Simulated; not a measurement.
Reaction (cleavage of the Si–Al bond): `C=[CH][Al]([CH3])[SiH3]` + `N=C(O)F` → `O/C(F)=N/[SiH3]` + `C=[CH][AlH][CH3]`

Isolated molecules relaxed with PBE0-D4/def2-TZVP; ΔE leaves out vibrations. CBS: MP2 limit from def2 TZ/QZ plus the TZ coupled-cluster correction, frozen cores. DFT in def2-TZVPP. B3LYP here is the variant with VWN-RPA as its local correlation; programs differ in this. One conformer a species, not always the lowest.

`C=[CH][Al]([CH3])[SiH3]`:

Cartesian coordinates in Å:
```
C -1.917 1.371 0.815
C -1.712 0.115 0.408
Al 0.057 -0.473 -0.150
C 0.360 -2.309 -0.745
Si 1.844 1.221 -0.051
H -2.890 1.741 1.134
H -1.111 2.102 0.849
H -2.582 -0.543 0.409
H 0.096 -3.019 0.047
H 1.393 -2.506 -1.039
H -0.283 -2.548 -1.600
H 3.168 0.691 -0.490
H 2.031 1.756 1.331
H 1.544 2.400 -0.918
```

`N=C(O)F`:

Cartesian coordinates in Å:
```
N 0.504 -0.447 -0.828
C -0.143 0.197 0.025
O -0.233 -0.105 1.310
F -0.852 1.294 -0.200
H 0.432 -0.034 -1.751
H 0.292 -0.905 1.443
```

`O/C(F)=N/[SiH3]`:

```xyz
9

O    -2.051    0.261    1.332
C    -0.903   -0.137    0.803
F    -0.521   -1.229    1.458
N    -0.291    0.405   -0.130
Si    1.199   -0.016   -0.896
H    -2.316    1.052    0.847
H     2.125    1.134   -0.748
H     0.921   -0.235   -2.337
H     1.837   -1.235   -0.330
```

`C=[CH][AlH][CH3]`:

Cartesian coordinates in Å:
```
C 1.709 0.817 -0.353
C 1.300 -0.406 -0.705
Al -0.482 -1.032 -0.242
C -1.664 0.165 0.751
H 1.066 1.500 0.199
H 2.698 1.204 -0.592
H 2.017 -1.016 -1.256
H -0.945 -2.492 -0.675
H -1.828 1.102 0.209
H -2.643 -0.281 0.945
H -1.228 0.439 1.718
```

```csv
level,ΔE (kJ/mol),difference from CCSD(T)/CBS
PBE-D4,-22.6,17.5
r2SCAN-D4,-37.5,2.6
PBE0-D4,-27.3,12.8
B3LYP-D4,-42.6,-2.5
ωB97X-V,-41.2,-1.1
ωB97M-V,-46.4,-6.3
B2PLYP,-46.3,-6.2
PBE,-22.9,17.2
r2SCAN,-37.8,2.3
PBE0,-28.0,12.1
B3LYP,-43.0,-2.9
HF/def2-TZVPP,-58.9,-18.8
MP2/def2-TZVPP,-49.4,-9.3
SCS-MP2/def2-TZVPP,-51.1,-11.0
CCSD/def2-TZVPP,-40.0,0.1
CCSD(T)/def2-TZVPP,-38.1,2.0
HF/def2-QZVPP,-60.6,-20.5
MP2/def2-QZVPP,-51.1,-11.0
SCS-MP2/def2-QZVPP,-52.7,-12.6
HF/CBS(def2),-60.8,-20.7
MP2/CBS(def2),-51.4,-11.3
CCSD/CBS(def2),-42.1,-2.0
CCSD(T)/CBS,-40.1,0
```

Largest T1 diagnostic among the species: 0.013.

In def2-TZVPP, CCSD(T) changes the Hartree–Fock value by +20.9 kJ/mol (the triples alone add +2.0 kJ/mol) and MP2 changes it by +9.5 kJ/mol. From PBE to PBE0 (25 % exact exchange), in def2-TZVPP and without D4, ΔE moves by −5.0 kJ/mol.

CCSD(T)/CBS has its own doubt, a few kJ/mol and more with outer-core shells, so smaller differences from it don't rank the levels.

Wall times of runs on species here (6 to 14 atoms): PBE-D4/def2-TZVPP single point (4 runs), 1.2 to 3.4 s each on 2 to 4 threads; r2SCAN-D4/def2-TZVPP single point (4 runs), 2.3 to 6.5 s each on 2 to 4 threads; wB97X-V/def2-TZVPP single point (4 runs), 3.7 to 11 s each on 2 to 4 threads; wB97M-V/def2-TZVPP single point (4 runs), 4.7 to 16 s each on 2 to 4 threads; PBE0-D4/def2-TZVP relaxation (4 runs), 15 s to 2.5 min each on 2 to 4 threads; PBE0-D4/def2-TZVP vibrational analysis (3 runs), 36 s to 2.9 min each on 2 threads. They ran on various AMD EPYC and Arm Neoverse processors (where recorded). Some hosts were shared, and the program was a development build.
